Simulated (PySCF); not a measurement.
## Molecular orbitals of SrAt⁺

PW91 at R = 2.953 Å; Sr def2-SVPD with ECP28, At def2-SVPD with ECP60; scalar-relativistic core potentials (PySCF 2.14). State: ¹Σ⁺ (singlet), closed shell. Only the outer orbitals are listed, counted within each symmetry, core potentials removing the inner ones.

| orbital | occ. | ε (eV) | on Sr (%) | main shells (%) |
| --- | --- | --- | --- | --- |
| 3π | 2 | -28.95 | 100 | 100 Sr p |
| 3π | 2 | -28.95 | 100 | 100 Sr p |
| 5σ | 2 | -28.79 | 98 | 98 Sr p |
| 6σ | 2 | -22.13 | 1 | 99 At s |
| 7σ | 2 | -10.63 | 26 | 73 At p, 14 Sr s, 10 Sr d |
| 4π | 2 | -9.82 | 8 | 92 At p |
| 4π | 2 | -9.82 | 8 | 92 At p |
| 8σ | 0 | -7.70 | 92 | 72 Sr s, 13 Sr d |
| 2δ | 0 | -6.42 | 100 | 100 Sr d |
| 2δ | 0 | -6.42 | 100 | 100 Sr d |

Which are the highest filled and the lowest empty level, where do they sit, and how wide is the gap?

Highest filled 4π at -9.82 eV (in %: 92 At p); lowest empty 8σ at -7.70 eV (in %: 72 Sr s, 13 Sr d); the gap at PW91 is 2.12 eV.

```
bond order (Mayer)                                                                                                 : 1.36
⟨S²⟩                                                                                                               : 0.000
charge on Sr (Mulliken, basis-dependent)                                                                           : 1.17
charge on Sr (Löwdin, basis-dependent)                                                                             : 0.99
dipole moment (positive dipole points towards At; it is taken about the centre of mass and depends on that origin) : -13.73 D
```

These are scalar-relativistic numbers at best; spin–orbit coupling would shift them, the dissociation energy most.
